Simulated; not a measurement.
Consider the redistribution: `Cl[Si](Cl)(Cl)Br` + `O[SiH](O)/C=C\[SiH2]Cl` → `Cl[SiH2]/C=C\[Si](Cl)(Cl)Cl` + `O[SiH](O)Br`.

Calculated with an electronic-structure code (gas phase, PBE0-D4/def2-TZVP geometries, no zero-point term in ΔE). CCSD(T)/CBS is the MP2 limit (def2-TZVPP, def2-QZVPP) plus CCSD(T) − MP2 in def2-TZVPP, frozen cores. Double bonds are as drawn, so ΔE can hold a change between cis and trans. Functionals use def2-TZVPP. For Br outer-core shells are correlated without core-valence functions, which leaves a few kJ/mol of doubt a bond. Scalar relativity is left out up to krypton. Each species was taken in one conformer, which may not be the lowest.

```
          level  ΔE (kJ/mol)  difference from CCSD(T)/CBS
        PBE0-D4        -17.4                         -0.8
        ωB97X-V        -16.4                          0.2
         B2PLYP        -16.3                          0.3
            PBE        -14.7                          1.9
         r2SCAN        -16.3                          0.3
           PBE0        -14.8                          1.8
 MP2/def2-TZVPP        -17.4                         -0.8
CCSD/def2-TZVPP        -17.1                         -0.5
   HF/CBS(def2)        -20.9                         -4.3
  MP2/CBS(def2)        -17.0                         -0.4
    CCSD(T)/CBS        -16.6                            0
```

Largest T1 diagnostic among the species: 0.011.

In def2-TZVPP, CCSD(T) changes the Hartree–Fock value by +3.7 kJ/mol (the triples alone add +0.1 kJ/mol) and MP2 changes it by +3.3 kJ/mol. The D4 term adds −3.2 kJ/mol with B3LYP and −2.6 kJ/mol with PBE0; it sums over pairs of atoms, weighted by their polarisabilities, and B3LYP, whose exchange is more repulsive, gets the larger term.

B3LYP here is the variant with VWN-RPA as its local correlation; programs differ in this.

CCSD(T)/CBS has its own doubt, a few kJ/mol and more with outer-core shells, so smaller differences from it don't rank the levels.

Wall-clock times of runs on species here (5 to 14 atoms): PBE0-D4/def2-TZVPP single point (4 runs), 2.8 to 3.3 s each on 2 to 4 threads, plus one NVIDIA H100 GPU for 2 of the runs; PBE0-D4/def2-TZVP vibrational analysis (2 runs), 87 s to 2.4 min each on 2 to 4 threads. They ran on AMD EPYC 7R13 or Arm Neoverse V2 (where recorded). Some hosts and some GPUs were shared, so the times are rough. The program was a development build.
